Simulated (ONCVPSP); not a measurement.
**dysprosium: ONCV pseudisation with LDA (Perdew-Zunger), scalar-relativistic reference atom.**

* Element: Dy (Z = 66)
* Generator: ONCVPSP 4.0.1
* Type: optimised norm-conserving Vanderbilt (ONCV)
* Functional: LDA (Perdew-Zunger)
* Relativity: scalar-relativistic
* Frozen core: [Kr] 4d10
* Valence charge: 20
* Reference configuration: 4f10 5s2 5p6 6s2
* Partial waves: 5s+6s: rc 1.80 bohr, ncon 5, nbas 9, qcut 8.4 1/bohr, 3 projectors, debl 0.8 Ha; 5p: rc 2.40 bohr, ncon 3, nbas 8, qcut 5.2 1/bohr, 2 projectors, debl 1 Ha; d scattering state at 0.16 Ha: rc 2.25 bohr, ncon 4, nbas 8, qcut 3.9 1/bohr, 2 projectors, debl 2.1 Ha; 4f: rc 1.10 bohr, ncon 4, nbas 8, qcut 18.2 1/bohr, 1 projector
* Local potential: polynomial inside 0.75 bohr (lpopt 5, dvloc0 -1 Ha)
* Core correction: Teter function, fcfact 1.75, rcfact 1.15

All-electron outer shells of the reference configuration (LDA (Perdew-Zunger), scalar-relativistic, ld1.x):

| shell | level (eV) | outermost node (bohr) | outermost maximum (bohr) |
| --- | --- | --- | --- |
| 5s | -49.06 | 0.63 | 1.16 |
| 5p | -25.47 | 0.67 | 1.33 |
| 6s | -3.90 | 1.57 | 3.40 |
| 4f | -3.32 | – | 0.54 |

Task: Is a potential produced?

Result: No. ONCVPSP 4.0.1 stopped with "sratom123: lschfb convergence ERROR n,l,iter= 4 3 4": the all-electron bound-state solver failed for one shell.

Timing: the ONCVPSP run behind this lasted 0.06 s of wall time on one thread (processor not recorded).
